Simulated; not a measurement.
C2H3AlCl2O2, singlet: at the end structure of a reaction step.

in.yaml

```yaml
crystal:
  periodic: [false, false, false]
  atoms:
    - {symbol: Al, position_ang: [-1.455731, 0.295655, -1.194286]}
    - {symbol: C, position_ang: [1.361521, -0.287491, 1.118862]}
    - {symbol: Cl, position_ang: [-1.175176, 0.080326, -3.247166]}
    - {symbol: Cl, position_ang: [-3.320359, 0.837102, -0.439582]}
    - {symbol: O, position_ang: [-0.561739, -0.992168, -0.163958]}
    - {symbol: C, position_ang: [0.231657, -0.061893, 0.191870]}
    - {symbol: O, position_ang: [-0.012325, 1.087212, -0.304597]}
    - {symbol: H, position_ang: [1.230230, 0.352117, 1.993931]}
    - {symbol: H, position_ang: [2.287006, 0.020349, 0.628814]}
    - {symbol: H, position_ang: [1.415016, -1.331208, 1.416114]}
basis:
  gaussian: {orbitals: def2-TZVPP}
hamiltonian: {xc: r2scan, dispersion: d4}
```

Run by:

```bash
dft run in.yaml --threads 8 --pin off --events-out ev --progress --plain --max-ram 19148MiB
```

What the program printed:

```
Functional definition: r2SCAN
  name "r2SCAN"
  cite "Furness, Kaplan, Ning, Perdew & Sun, J. Phys. Chem. Lett. 11, 8208 (2020) doi:10.1021/acs.jpclett.0c02405"
  cite "Furness, Kaplan, Ning, Perdew & Sun, J. Phys. Chem. Lett. 11, 9248 (2020) doi:10.1021/acs.jpclett.0c03077"
  parent r2scan
  parameter k0 = 0.174
  parameter k1 = 0.065
  parameter a1 = 4.9479
  exchange = r2scan_x(k0 = k0, k1 = k1, a1 = a1)
  correlation = r2scan_c
1696 factors; their error is unknown
mean field evaluation 1: about -37855.2677 eV, gradient 7.1e1 eV
mean field evaluation 2: about -37847.7077 eV, gradient 9.5e1 eV
mean field evaluation 4: about -37864.2843 eV, gradient 3.9e0 eV
mean field evaluation 8: about -37864.3171 eV, gradient 6.2e-2 eV
mean field evaluation 16: about -37864.2882 eV, gradient 1.7e-4 eV
mean field -37864.28824165 eV, -1391.4869275444 hartree, gradient 2.8e-5 eV, S^2 0.000000; 0 other end points of the search recorded, 0 dependent functions left out
reference -37864.28825455 eV, -1391.4869280184 hartree; 39, 39 occupied and 253, 253 virtual orbitals, 1696 factors
Total energy: -37864.36073033 eV, -1391.4895914542 hartree
```

The run took about 4 s on 8 CPU threads of an Arm Neoverse V1 (shared host).
